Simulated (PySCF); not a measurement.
Symmetry of computed structures. Level of theory: PySCF 2.14.0, PBE0-D3(BJ)/def2-SVP geometry optimisation, gas phase. The symmetry is that of the one conformer found, every atom within 0.08 Å of its image; none is proved a minimum here. Atoms past krypton carry def2 core potentials. The geometries of the anions come from a basis without diffuse functions.

(1) Point group, rotor type and polarity of `[CH3:1][C:2](=[O:3])[O:4][C:5]1=[CH:6][CH2:7][CH2:8][CH2:9][CH2:10]1` with C1–C2–O4–C5 177°, C2–O4–C5–C6 6°, C5–C6–C7–C8 14°, C6–C7–C8–C9 -45°, C7–C8–C9–C10 61°, C8–C9–C10–C5 -45° (1-cyclohexenyl acetate)?

(2) What symmetry has `[O]=[Ta-]([F])([F])([F])[F]` ([TaOF4]-)?

(3) What symmetry has `[S:1]=[CH:2][c:3]1[cH:4][cH:5][cH:6][cH:7][cH:8]1` with S1–C2–C3–C4 180°?

(4) `[CH3:1][PH+:2]([CH3:3])[BH2-:4][PH+:5]([CH3:6])[CH3:7]` (charge +1) with C1–P2–B4–P5 -177°, P2–B4–P5–C6 -176°: symmetry, top, dipole?

(5) What symmetry has `[CH:1]#[C:2][Si@H:3]([NH2:4])[OH:5]` with C2–Si3–N4–H -58° and 150°, C2–Si3–O5–H -26°?

(6) What symmetry has `[CH3:1][O:2][CH2:3][SiH3:4]` with C1–O2–C3–Si4 179°, H–C1–O2–C3 -60° (nearest H)?

Answers

(1) C1; near-prolate asymmetric top; symmetry number 1; this conformer is chiral (no improper operation); dipole 2.00 D.

(2) C4v; oblate symmetric top; symmetry number 4; 8 operations, which sort the 6 atoms into 3 sets; dipole about the centre of mass 1.12 D, along the axis; A, B, C = 2520, 2520, 1931 MHz.

(3) Cs; near-prolate asymmetric top; symmetry number 1; 2 operations, which sort the 14 atoms into 14 sets; dipole 3.10 D, in the ab plane, which is the mirror; A, B, C = 5047, 1025, 852.2 MHz.

(4) C2; near-prolate asymmetric top; symmetry number 2; 2 operations, which sort the 23 atoms into 12 sets; this conformer is chiral (no improper operation); dipole about the centre of mass 1.70 D, along b, the twofold axis; A, B, C = 3018, 784.8, 746.6 MHz; heavy atoms equivalent by symmetry: C1/C6, P2/P5, C3/C7.

(5) C1; asymmetric top; symmetry number 1; this conformer is chiral (no improper operation); dipole 0.90 D.

(6) Cs; near-prolate asymmetric top; symmetry number 1; 2 operations, which sort the 12 atoms into 9 sets; dipole 1.57 D, in the ab plane, which is the mirror; heavy atoms equivalent by symmetry: none.

Run times: 6 timed runs behind this (PBE0-D3(BJ)/def2-SVP geometry optimisation; inputs of 6 to 23 atoms) took 11 s to 10 min of wall time each (median 51 s), on one thread of various AMD EPYC, Arm Neoverse and Intel Xeon processors (where recorded). Some hosts were shared, so the times are rough.
